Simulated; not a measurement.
# A barrier at the coupled-cluster level

Start structure (C$_{4}$H$_{13}$AlO, singlet), relaxed at PBE0-D4/def2-TZVP:

```xyz
19
angstrom
Al 0.0998 0.6526 0.0447
C 1.9020 1.2612 0.5859
C -0.5724 1.1251 -1.7482
C -1.2441 0.4606 1.4849
H 1.3234 -1.5346 0.3521
O 0.6201 -1.2739 -0.2509
C -0.3660 -2.3036 -0.3637
H 2.2763 0.7652 1.4901
H 2.6524 1.1238 -0.2004
H 1.8921 2.3323 0.8180
H -1.4611 0.5541 -2.0406
H 0.1815 0.9809 -2.5293
H -0.8658 2.1806 -1.7856
H -2.1548 -0.0586 1.1652
H -1.5661 1.4475 1.8376
H -0.8588 -0.0654 2.3664
H -1.0937 -1.9529 -1.0923
H -0.8627 -2.4736 0.5929
H 0.0980 -3.2214 -0.7266
```

The step: C₃H₉Al ([CH3][Al]([CH3])[CH3]) + CH₄O ([CH3][OH]) → C₃H₉AlO ([CH3][O][Al]([CH3])[CH3]) + CH₄; bonds formed: C2–H5; dative contacts that become bonds: Al1–O6; bonds broken: Al1–C2, H5–O6. Basis: def2-TZVPP and def2-QZVPP; cores frozen in the correlated methods. Extrapolation: Hartree–Fock as exp(−7.88 √X), correlation as X^−2.97. Energies below are by CCSD(T) at an estimated basis limit (MP2 extrapolated from triple and quadruple zeta, plus CCSD(T) − MP2 in triple zeta).

(1) What are the electronic barrier and the energy of the step, from the start structure to the end structure? (An estimate is asked for; the value comes from the calculation.)

No T1 diagnostic of these runs exceeds 0.011.

Answers

(1) By the calculation: Barrier 0.773 eV; step energy -0.736 eV (downhill); reverse barrier, their difference, 1.508 eV. Barrier and step energy count from the start structure, the reverse barrier from the end structure.

The saddle point: One imaginary mode of 1184i cm⁻¹.
```
  pair  start (Å)  saddle (Å)  end (Å)
Al1–O6       2.02        1.88     1.70
 C2–H5       2.86        1.48     1.09
Al1–C2       1.98        2.14     3.12
 H5–O6       0.96        1.18     2.72
```

Zero-point energy (harmonic, PBE0-D4): ZPE is 4.359 eV at the start and 4.245 eV at the saddle, so the barrier goes from 0.773 to 0.658 eV.

The step is the kind of ligand exchange by which a precursor binds to a hydroxyl group, or is hydrolysed, in atomic layer deposition of oxides.

Labels in which every atom is bracketed show which atoms are joined, not bond orders.

For scale, one of the runs: CCSD(T)/def2-TZVPP, 379 basis functions, launched by `dft run in.yaml --threads 4 --pin off --events-out ev --progress --plain --max-ram 46080MiB --backend cuda --devices 0, --max-vram 37GiB`. Time: 9.5 s of wall clock on 4 CPU threads of an AMD EPYC 7R13 and a share of one NVIDIA H100; the host was shared. Peak host memory: 0.9 GiB.
